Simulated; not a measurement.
All-electron atom: I+ in [Kr] 4d10 5s2 5p4. Method: scalar-relativistic Kohn-Sham, PBE, spin-polarised, spherical densities, finite nucleus; open shells are filled with parallel spins first (spin-orbit coupling, left out, can overturn this in heavy ions); Fermi nuclear charge, rms radius 4.75 fm; computed with a radial shooting solver on a logarithmic mesh with Libxc functionals.

Normalised radial functions P(r) = r R(r), r in bohr:

r	4p down	4d up	5s down
0.0009479	0.0011	0.0000	0.0231
0.00146	0.0024	0.0000	0.0335
0.002231	0.0051	0.0000	0.0473
0.003437	0.0109	0.0001	0.0657
0.005252	0.0228	0.0003	0.0870
0.008089	0.0475	0.0010	0.1083
0.01236	0.0946	0.0033	0.1191
0.01904	0.1799	0.0106	0.1021
0.02933	0.3096	0.0317	0.0349
0.04481	0.4461	0.0859	-0.0818
0.06903	0.4655	0.2086	-0.1865
0.1055	0.1686	0.4120	-0.1326
0.1625	-0.4403	0.6067	0.1342
0.2483	-0.7118	0.4992	0.2807
0.3824	0.0630	-0.1538	-0.0808
0.5891	1.1531	-0.9554	-0.4348
0.9001	1.1233	-1.0965	0.0408
1.387	0.4054	-0.6030	0.7519
2.119	0.0541	-0.1693	0.7346
3.263	0.0018	-0.0187	0.2839
4.987	0.0000	-0.0006	0.0425
7.681	0.0000	0.0000	0.0016

4p down: eigenvalue -136.98 eV, 2 radial nodes at r = 0.120, 0.374 bohr, <r> = 0.792 bohr, 90 % of the charge inside 1.16 bohr. 4d up: eigenvalue -59.846 eV, 1 radial node at r = 0.353 bohr, <r> = 0.922 bohr, 90 % of the charge inside 1.41 bohr. 5s down: eigenvalue -25.425 eV, 4 radial nodes at r = 0.0338, 0.134, 0.358, 0.881 bohr, <r> = 1.92 bohr, 90 % of the charge inside 2.79 bohr.

Time and hardware: the run behind this took 0.35 s (wall time) on one thread (processor not recorded).
